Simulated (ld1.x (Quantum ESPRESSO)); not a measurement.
## PBE TM dataset for Nd, scalar-relativistic all-electron reference.

* Element: Nd
* Generator: ld1.x (Quantum ESPRESSO) 7.5
* Type: norm-conserving Troullier–Martins (Kleinman–Bylander form)
* Functional: PBE
* Relativity: scalar-relativistic
* Frozen core: [Kr] 4d10
* Valence charge: 14
* Reference configuration: 4f4 5s2 5p6 5d0 6s2 6p0
* Partial waves: 5s (bound): rc 1.55 bohr; 5p (bound): rc 2.95 bohr; 5d (bound, empty): rc 2.30 bohr; 4f (bound): rc 1.45 bohr
* Local potential: all-electron potential smoothed inside 2.20 bohr (lloc = -1)
* Core correction: a·sin(br)/r model core inside 1.20 bohr

Occupied shells without a wave of their own: 6s. They enter only through the test configuration that unscreens the potential, and ld1.x also counts them in the model core charge.

(1) Estimate the cutoffs (Ry, on a coarse ladder) from which the occupation-weighted sum of valence levels, in a spherical-Bessel basis at the reference potential, stays within 10 and 1 mRy of its value at 400 Ry.

(2) Does the potential have ghost states?

(3) Which valence shell sets the plane-wave cutoff?

Answers

(1) 160 Ry and 230 Ry.

(2) No extra level below or beside the all-electron valence levels (s, p, d, f tested).

(3) 4f: its level needs 180 Ry to come within 1 mRy, against 80 Ry for 5s.

Its largest configuration-test error is +428 meV (4f2 5s2 5p6 5d0 6s0 6p0). 1 of 7 tests not solved or not reliable.

ld1.x takes every shell without a wave as core, so the model core holds the 6s electrons as well and exchange and correlation see them twice. This cancels in the reference configuration, but the file is broken for other ones, and its errors say nothing about a proper core correction.

Cost: the run behind this took 4.4 s on one thread (processor not recorded).
